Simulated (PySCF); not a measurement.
PySCF was given this input:
```python
from pyscf import gto, scf, dft, solvent

mol = gto.M(
    atom='''
C    -0.15100000   -0.00800000   -0.00210000
Cl    1.62360000    0.08520000    0.01960000
H    -0.44780000   -0.65430000   -0.82220000
H    -0.48220000   -0.41780000    0.94760000
H    -0.54270000    0.99490000   -0.14280000
''',
    basis='aug-cc-pvdz',
    spin=2,
    verbose=3,
)

mf = dft.UKS(mol)
mf.xc = 'b3lyp'
mf = mf.PCM()
mf.with_solvent.method = 'IEF-PCM'
mf.with_solvent.eps = 8.93
mf.kernel()
```

Problem. What is the computed HOMO energy (B3LYP/aug-cc-pVDZ, IEF-PCM(dichloromethane) (PySCF))?

Solution. -2.10 eV (the highest occupied spin-up level of the triplet)

Problem. Predict the total energy from B3LYP/aug-cc-pVDZ, IEF-PCM(dichloromethane).

Solution. -499.8940 Eh

These values belong to triplet chloromethane (`spin=2`), an excited state: the molecule's ground state is a closed-shell singlet. Nor is the SCF solution shown to be the lowest triplet.

Problem. Roughly what does it cost on one core?

Solution. around 30 core-seconds (rough).
